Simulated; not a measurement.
Results of a calculation; reference values are marked as such.
Hf34+, 38 electrons, occupied as [Ar] 3d10 4s1.5 4p6 4d2.5 (fractional occupations, a model configuration).

Code: a radial shooting solver on a logarithmic mesh with Libxc functionals. Model: scalar-relativistic Kohn-Sham, PBE, spin-polarised, spherical densities, point nucleus; open shells are filled with parallel spins first (spin-orbit coupling, left out, can overturn this in heavy ions).

Energy parts (hartree):
| part | energy |
|---|---|
| total | -14426.6911 |
| kinetic | 15871.8999 |
| electron-nucleus | -33524.6384 |
| Hartree | 3478.9951 |
| exchange-correlation | -252.9477 |

Orbitals (lengths in bohr, moments of r in powers of bohr; <r^-3> diverges for s and p1/2):
orbital,occ.,eigenvalue (hartree),<r>,<r^-3>
1s up,1,-2450.385,0.01898,-
1s down,1,-2450.365,0.01898,-
2s up,1,-461.5135,0.08034,-
2s down,1,-461.4034,0.08033,-
2p up,3,-411.4614,0.07170,17790
2p down,3,-411.3704,0.07169,17790
3s up,1,-143.3129,0.2068,-
3s down,1,-143.2482,0.2067,-
3p up,3,-128.3390,0.2062,4017
3p down,3,-128.2680,0.2061,4018
3d up,5,-110.9615,0.1862,523.3
3d down,5,-110.8640,0.1862,523.3
4s up,1,-63.19027,0.4252,-
4s down,0.5,-62.85366,0.4254,-
4p up,3,-57.69437,0.4382,1224
4p down,3,-57.36342,0.4386,1222
4d up,2.5,-50.96354,0.4389,153.6
4d down,0,-50.63831,0.4394,153.5

The highest occupied level is 4d up at -1386.8 eV. The density falls to 0.001 e/bohr^3 at r = 1.14 bohr.

Time and hardware: the calculation behind this needed 0.29 s of wall time on one thread (processor not recorded).
